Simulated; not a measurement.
`F[SiH2][CH2][AlH2]` + H₂ → `[AlH2][CH2][SiH3]` + H–F at 298.15 K and 1 bar (hydrogenolysis of the Si–F bond).

Calculated with an electronic-structure code (gas phase, PBE0-D4/def2-TZVP geometries, no zero-point term in ΔE). CCSD(T)/CBS is the MP2 limit (def2-TZVPP, def2-QZVPP) plus CCSD(T) − MP2 in def2-TZVPP, frozen cores. This one scheme is used for every species. One conformer a species, not always the lowest.

| species | CCSD(T)/CBS energy (Eh) | H − E (kJ/mol) | S (J/(mol·K)) |
| --- | --- | --- | --- |
| `F[SiH2][CH2][AlH2]` | -672.60811 | 177.6 | 350.1 |
| H₂ | -1.17544 | 35.1 | 130.4 |
| `[AlH2][CH2][SiH3]` | -573.34237 | 187.8 | 329.6 |
| H–F | -100.39570 | 33.5 | 173.6 |

H − E and S are ideal-gas, rigid-rotor, harmonic terms from PBE0-D4/def2-TZVP, for one conformer and one mirror image of each species. For small species the MP2-based limit differs from directly extrapolated CCSD(T) by up to some mEh (0.8 for H₂); such offsets cancel only in part. 1 Eh = 2625.50 kJ/mol, R = 8.31446 J/(mol·K).

Question: By hand: ΔE, ΔH, ΔS and ΔG.

Answer: ΔE = (-573.34237) + (-100.39570) − (-672.60811) − (-1.17544) = 0.04548 Eh = 119.4 kJ/mol. Δ(H − E) = 187.8 + 33.5 − 177.6 − 35.1 = 8.6, so ΔH = 128.0 kJ/mol. ΔS = 329.6 + 173.6 − 350.1 − 130.4 = 22.7 J/(mol·K). ΔG = 128.0 − 298.15 × (22.7)/1000 = 121.2 kJ/mol.

Question: By hand: the equilibrium constant, and the temperature at which ΔG would vanish if ΔH and ΔS stayed fixed.

Answer: log₁₀ K = −ΔG/(RT ln 10) = -21.2. ΔG = 0 at ΔH/ΔS = 5639 K, far beyond where these terms or the molecules hold.

ΔH outweighs TΔS. A doubt of 5 kJ/mol in ΔE shifts log₁₀ K by 0.9 here. Other conformers and mirror images would add mixing entropy, several J/(mol·K) or more a flexible species. Modes under 60 cm⁻¹, often nearly free rotors, make the harmonic entropy too high. These are equilibria of isolated gas molecules and say nothing of rates. Largest T1 diagnostic: 0.011 (customary marks: 0.02 for closed shells, 0.045 for open ones).

Wall-clock times of runs on species here (2 to 10 atoms): CCSD(T)/def2-QZVPP single point (2 runs), 0.15 to 0.75 s each; PBE0-D4/def2-TZVPP single point (4 runs), 0.05 to 4.3 s each; PBE0-D4/def2-TZVP relaxation (4 runs), 0.15 to 46 s each; CCSD(T)/def2-TZVPP single point (4 runs), 0.1 s to 1.9 min each; MP2/def2-QZVPP single point (2 runs), 12 to 28 s each; PBE0-D4/def2-TZVP vibrational analysis (4 runs), 0.15 s to 2.9 min each. They ran on 2 threads of Arm Neoverse V1 or Intel Xeon 6975P-C (where recorded). Some hosts were shared, and the program was a development build.
